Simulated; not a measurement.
Consider the formal exchange of groups at the Si–F bond: `CB(F)[SiH2]F` + `[AlH3]` → `CB(F)[SiH2][AlH2]` + H–F.

Program: an electronic-structure code. Geometries: PBE0-D4/def2-TZVP. ΔE: electronic, gas phase. CCSD(T)/CBS is the MP2 limit (def2-TZVPP, def2-QZVPP) plus CCSD(T) − MP2 in def2-TZVPP, frozen cores. This one scheme is used for every species. DFT in def2-TZVPP. Each species was taken in one conformer, which may not be the lowest.

CCSD(T)/CBS gives +103.9 kJ/mol.

Task: Another level gave +114.6 kJ/mol. Which?
A. PBE0/def2-TZVPP
B. r2SCAN/def2-TZVPP
C. ωB97M-V/def2-TZVPP
D. HF/def2-TZVPP

Result: C. ωB97M-V 114.6, HF/def2-TZVPP 143.0, r2SCAN 102.5, PBE0 90.9 kJ/mol.

Largest T1 diagnostic among the species: 0.014.

In def2-TZVPP, CCSD(T) changes the Hartree–Fock value by −39.5 kJ/mol (the triples alone add −5.7 kJ/mol) and MP2 changes it by −33.6 kJ/mol. The D4 term adds −6.0 kJ/mol with B3LYP and −3.5 kJ/mol with PBE0; it sums over pairs of atoms, weighted by their polarisabilities, and B3LYP, whose exchange is more repulsive, gets the larger term. From PBE to PBE0 (25 % exact exchange), in def2-TZVPP and without D4, ΔE moves by +5.7 kJ/mol.

B3LYP here is the variant with VWN-RPA as its local correlation; programs differ in this.

CCSD(T)/CBS has its own doubt, a few kJ/mol and more with outer-core shells, so smaller differences from it don't rank the levels.

Wall times of runs on species here (2 to 12 atoms): B97M-V/def2-TZVPP single point (2 runs), 0.45 to 1 s each on 2 threads; PBE0-D4/def2-TZVP relaxation (4 runs), 0.76 s to 2 min each on 2 to 4 threads. They ran on Arm Neoverse V2 or Intel Xeon Platinum 8488C (where recorded). Some hosts were shared with other jobs. The program was a development build.
